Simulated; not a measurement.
Results of a calculation; reference values are marked as such.
Effect of the nuclear size on neutral seaborgium, [Rn] 5f14 6d4 7s2. Code: a radial shooting solver on a logarithmic mesh with Libxc functionals. Model: Dirac Kohn-Sham, LDA (Slater exchange, Perdew-Wang correlation), spin-unpolarised, spherical densities, finite nucleus; open shells are shared between the two j in proportion to 2j + 1; Fermi nuclear charge, rms radius 5.97 fm. The rms radius is varied about that value; shifts are against it.

| rms radius (fm) | total energy shift (eV) | density at nucleus (e/bohr^3) | 1s1/2 shift (meV) | 2s1/2 shift (meV) | 6s1/2 shift (meV) | 6p1/2 shift (meV) | 7s1/2 shift (meV) | 6d5/2 shift (meV) | 7p1/2 (empty) shift (meV) |
|---|---|---|---|---|---|---|---|---|---|
| 5.1074 | -393 | 2.314e+07 | -144000 | -28500 | -117 | -8.08 | -9.90 | 4.74 | 1.13 |
| 5.7041 | -121 | 2.118e+07 | -44500 | -8810 | -36.0 | -2.51 | -3.06 | 1.46 | 0.348 |
| 5.9666 | 0 | 2.043e+07 | 0.000 | 0.000 | 0.000 | 0.000 | 0.000 | 0.000 | 0.000 |
| 6.5394 | 268 | 1.898e+07 | 98600 | 19500 | 79.6 | 5.59 | 6.75 | -3.24 | -0.769 |
| 7.0167 | 496 | 1.793e+07 | 182000 | 36000 | 147 | 10.4 | 12.5 | -5.99 | -1.42 |

Slopes of the eigenvalues against <r^2> in GHz/fm^2, as finite differences over the two radii next to the reference (eigenvalue slopes, not the field-shift constants of lines): 1s1/2 3380000, 2s1/2 669000, 6s1/2 2730, 6p1/2 191, 7s1/2 232, 6d5/2 -111, 7p1/2 (empty) -26.4.

Run times: 5 timed runs behind this took 0.18 s of wall time each, on one thread (processor not recorded).
